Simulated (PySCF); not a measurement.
Two species compared at the same levels of theory.

First species: C4H11NSi2.
SMILES: `[H]/N=C/C(C)=C\[SiH2][SiH3]`

Second species: C2H10SSi2.
Numbering: `[SiH3:1][CH2:2][CH2:3][S:4][SiH3:5]` (hydrogens: H6, H7, H8 on Si1; H9, H10 on C2; H11, H12 on C3; H13, H14, H15 on Si5)

Levels: CAM-B3LYP/def2-SVPD for dipole moment, HOMO energy, LUMO energy, HOMO–LUMO gap, static isotropic polarisability and electronic spatial extent ⟨r²⟩ about the centre of nuclear charge; TDDFT CAM-B3LYP/def2-SVPD for lowest singlet excitation; TDA CAM-B3LYP/def2-SVPD for lowest triplet excitation (Tamm–Dancoff); GFN2-xTB for rotational constant A and rotational constant C. Geometries: GFN2-xTB. All species are isolated and taken at one optimised geometry, non-relativistic unless stated. Electronic properties by PySCF.

The conformers computed, where there is a choice (atom-mapped SMILES and torsion angles):
- `[H]/[N:4]=[CH:3]/[C:2]([CH3:1])=[CH:5]\[SiH2:6][SiH3:7]`: C1–C2–C3–N4 180°, C2–C5–Si6–Si7 -179°
- `[SiH3:1][CH2:2][CH2:3][S:4][SiH3:5]`: Si1–C2–C3–S4 55°, C2–C3–S4–Si5 77°

Values for the first species:

```
Dipole moment                                                     : 4.17 D
HOMO energy                                                       : -8.29 eV
LUMO energy                                                       : -0.65 eV
HOMO–LUMO gap                                                     : 7.64 eV
Lowest singlet excitation                                         : 4.15 eV
Lowest triplet excitation (Tamm–Dancoff)                          : 3.17 eV
Static isotropic polarisability                                   : 114.5 au
Electronic spatial extent ⟨r²⟩ about the centre of nuclear charge : 1609 bohr²
Rotational constant A                                             : 3.351 GHz
Rotational constant C                                             : 0.721 GHz
```

(1) Estimate the same properties for the second species, and the change in each.

## Answers

(1) 
```csv
property,first,second,second less first
dipole moment,4.17 D,1.75 D,-2.42 D
HOMO energy,-8.29 eV,-8.14 eV,+0.15 eV
LUMO energy,-0.65 eV,0.90 eV,+1.55 eV
HOMO–LUMO gap,7.64 eV,9.04 eV,+1.40 eV
lowest singlet excitation,4.15 eV,5.50 eV,+1.35 eV
lowest triplet excitation (Tamm–Dancoff),3.17 eV,5.06 eV,+1.89 eV
static isotropic polarisability,114.5 au,98.7 au,-15.8 au
electronic spatial extent ⟨r²⟩ about the centre of nuclear charge,1609 bohr²,1156 bohr²,-453 bohr²
rotational constant A,3.351 GHz,4.206 GHz,+0.855 GHz
rotational constant C,0.721 GHz,1.139 GHz,+0.418 GHz
```

On the first: No computed singlet falls in the visible range (750 to 380 nm, 1.65 to 3.26 eV); S1 lies 0.89 eV above its blue end. The principal polarisabilities are 83.1, 111.2 and 149.4 au; their mean is the isotropic value.

On the second: The polarisability is 14.63 Å³ as a volume (1 au = 0.148185 Å³), or 1.50 au for each of the 66 electrons. A dipole of 1.75 D is allowed in C1, and pure rotational transitions are dipole-allowed. GFN2-xTB frequencies show an imaginary mode (93i cm⁻¹), so this geometry is no minimum at that level.

Run times: of two timed runs behind this (TDDFT CAM-B3LYP/def2-SVPD; inputs of 15 to 18 atoms), the shorter took 58 s of wall time and the longer 66 s, on one thread of Arm Neoverse N1 or Arm Neoverse V1. The hosts were shared, so the times are rough.
